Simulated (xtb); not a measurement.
xtb input (GFN2-xTB):

```bash
xtb mol.xyz --gfn 2 --sp --chrg 2 --uhf 1
```
mol.xyz:
```
5

N     -1.06616376     0.26085306     0.21523175
C      0.14270879    -0.03491586    -0.02880933
O      1.21557910    -0.29740978    -0.24539496
H     -1.63611033    -0.34254441     0.80947549
H     -1.48162886     1.10534638    -0.18008208
```

Output:

```
-----------------------------------------------------------
     |                   =====================                   |
     |                           x T B                           |
     |                   =====================                   |
     |                         S. Grimme                         |
     |          Mulliken Center for Theoretical Chemistry        |
     |                    University of Bonn                     |
      -----------------------------------------------------------

   xtb is free software: you can redistribute it and/or modify it under
   the terms of the GNU Lesser General Public License as published by
   the Free Software Foundation, either version 3 of the License, or
   (at your option) any later version.

   xtb is distributed in the hope that it will be useful,
   but WITHOUT ANY WARRANTY; without even the implied warranty of
   MERCHANTABILITY or FITNESS FOR A PARTICULAR PURPOSE.  See the
   GNU Lesser General Public License for more details.

   Cite this work as:
   * C. Bannwarth, E. Caldeweyher, S. Ehlert, A. Hansen, P. Pracht,
     J. Seibert, S. Spicher, S. Grimme, WIREs Comput. Mol. Sci., 2020, 11,
     e01493. DOI: 10.1002/wcms.1493

   for GFN2-xTB:
   * C. Bannwarth, S. Ehlert and S. Grimme., J. Chem. Theory Comput., 2019,
     15, 1652-1671. DOI: 10.1021/acs.jctc.8b01176
   for GFN1-xTB:
   * S. Grimme, C. Bannwarth, P. Shushkov, J. Chem. Theory Comput., 2017,
     13, 1989-2009. DOI: 10.1021/acs.jctc.7b00118
   for GFN0-xTB:
   * P. Pracht, E. Caldeweyher, S. Ehlert, S. Grimme, ChemRxiv, 2019, preprint.
     DOI: 10.26434/chemrxiv.8326202.v1
   for GFN-FF:
   * S. Spicher and S. Grimme, Angew. Chem. Int. Ed., 2020, 59, 15665-15673.
     DOI: 10.1002/anie.202004239

   for ALPB and GBSA implicit solvation:
   * S. Ehlert, M. Stahn, S. Spicher, S. Grimme, J. Chem. Theory Comput.,
     2021, 17, 4250-4261. DOI: 10.1021/acs.jctc.1c00471

   for ddCOSMO and CPCM-X implicit solvation:
   * M. Stahn, S. Ehlert, S. Grimme, J. Phys. Chem. A,
     2023, XX, XXXX-XXXX. DOI: 10.1021/acs.jpca.3c04382

   for DFT-D4:
   * E. Caldeweyher, C. Bannwarth and S. Grimme, J. Chem. Phys., 2017,
     147, 034112. DOI: 10.1063/1.4993215
   * E. Caldeweyher, S. Ehlert, A. Hansen, H. Neugebauer, S. Spicher,
     C. Bannwarth and S. Grimme, J. Chem. Phys., 2019, 150, 154122.
     DOI: 10.1063/1.5090222
   * E. Caldeweyher, J.-M. Mewes, S. Ehlert and S. Grimme, Phys. Chem. Chem. Phys.
     2020, 22, 8499-8512. DOI: 10.1039/D0CP00502A

   for sTDA-xTB:
   * S. Grimme and C. Bannwarth, J. Chem. Phys., 2016, 145, 054103.
     DOI: 10.1063/1.4959605

   in the mass-spec context:
   * V. Asgeirsson, C. Bauer and S. Grimme, Chem. Sci., 2017, 8, 4879.
[...]
         8        1.0000           -1.0996307             -29.9225 (HOMO)
         9                         -0.8503577             -23.1394 (LUMO)
        10                         -0.8121034             -22.0985
        11                         -0.5634637             -15.3326
        12                         -0.3173158              -8.6346
        13                         -0.3147668              -8.5652
        14                          0.6290049              17.1161
      -------------------------------------------------------------
                  HL-Gap            0.2492730 Eh            6.7831 eV
             Fermi-level           -1.0455706 Eh          -28.4514 eV

 SCC (total)                   0 d,  0 h,  0 min,  0.004 sec
 SCC setup                      ...        0 min,  0.000 sec (  3.861%)
 Dispersion                     ...        0 min,  0.000 sec (  1.246%)
 classical contributions        ...        0 min,  0.000 sec (  0.887%)
 integral evaluation            ...        0 min,  0.001 sec ( 13.215%)
 iterations                     ...        0 min,  0.002 sec ( 52.279%)
 molecular gradient             ...        0 min,  0.001 sec ( 22.637%)
 printout                       ...        0 min,  0.000 sec (  5.413%)

         :::::::::::::::::::::::::::::::::::::::::::::::::::::
         ::                     SUMMARY                     ::
         :::::::::::::::::::::::::::::::::::::::::::::::::::::
         :: total energy              -8.725274166090 Eh    ::
         :: gradient norm              0.076813120301 Eh/a0 ::
         :: HOMO-LUMO gap              6.783064499822 eV    ::
         ::.................................................::
         :: SCC energy                -8.872681292864 Eh    ::
         :: -> isotropic ES            0.590468497203 Eh    ::
         :: -> anisotropic ES         -0.047575613817 Eh    ::
         :: -> anisotropic XC          0.019256860543 Eh    ::
         :: -> dispersion             -0.000762316753 Eh    ::
         :: repulsion energy           0.147407126774 Eh    ::
         :: add. restraining           0.000000000000 Eh    ::
         :: total charge               2.000000000000 e     ::
         :::::::::::::::::::::::::::::::::::::::::::::::::::::

           -------------------------------------------------
          |                Property Printout                |
           -------------------------------------------------

    * Orbital Energies and Occupations

         #    Occupation            Energy/Eh            Energy/eV
      -------------------------------------------------------------
         1        2.0000           -1.3832201             -37.6393
         2        2.0000           -1.3240612             -36.0295
         3        2.0000           -1.2280954             -33.4182
         4        2.0000           -1.2254530             -33.3463
         5        2.0000           -1.1956714             -32.5359
         6        2.0000           -1.1529050             -31.3721
         7        2.0000           -1.1326632             -30.8213
         8        1.0000           -1.0996307             -29.9225 (HOMO)
         9                         -0.8503577             -23.1394 (LUMO)
        10                         -0.8121034             -22.0985
        11                         -0.5634637             -15.3326
        12                         -0.3173158              -8.6346
        13                         -0.3147668              -8.5652
        14                          0.6290049              17.1161
      -------------------------------------------------------------
                  HL-Gap            0.2492730 Eh            6.7831 eV
Note: The following floating-point exceptions are signalling: IEEE_DENORMAL
normal termination of xtb
             Fermi-level           -1.0455706 Eh          -28.4514 eV

     #   Z          covCN         q      C6AA      α(0)
     1   7 N        2.630     0.199    17.960     6.294
     2   6 C        1.766     0.436    21.973     7.579
     3   8 O        0.856     0.437    10.368     4.317
     4   1 H        0.860     0.464     0.379     0.964
     5   1 H        0.860     0.464     0.379     0.964

 Mol. C6AA /au·bohr⁶  :        177.873978
 Mol. C8AA /au·bohr⁸  :       4054.465481
 Mol. α(0) /au        :         20.118269

Wiberg/Mayer (AO) data.
largest (>0.10) Wiberg bond orders for each atom

 ---------------------------------------------------------------------------
     #   Z sym  total        # sym  WBO       # sym  WBO       # sym  WBO
 ---------------------------------------------------------------------------
     1   7 N    3.265 --     2 C    1.489     4 H    0.734     5 H    0.734
                             3 O    0.309
     2   6 C    3.931 --     3 O    2.413     1 N    1.489
     3   8 O    2.788 --     2 C    2.413     1 N    0.309
     4   1 H    0.785 --     1 N    0.734
     5   1 H    0.785 --     1 N    0.734
 ---------------------------------------------------------------------------

Topologies differ in total number of bonds
Writing topology from bond orders to xtbtopo.mol

molecular dipole:
                 x           y           z       tot (Debye)
 q only:       -2.014       0.493       0.407
   full:       -2.131       0.521       0.430       5.682
molecular quadrupole (traceless):
                xx          xy          yy          xz          yz          zz
 q only:        9.379      -3.831      -3.835      -3.580      -0.951      -5.544
  q+dip:        9.347      -3.896      -3.555      -3.789      -1.579      -5.793
   full:        7.762      -3.215      -3.022      -3.089      -1.146      -4.741

           -------------------------------------------------
          | TOTAL ENERGY               -8.725274166090 Eh   |
          | GRADIENT NORM               0.076813120301 Eh/α |
          | HOMO-LUMO GAP               6.783064499822 eV   |
           -------------------------------------------------

------------------------------------------------------------------------
------------------------------------------------------------------------
 total:
 SCF:
```
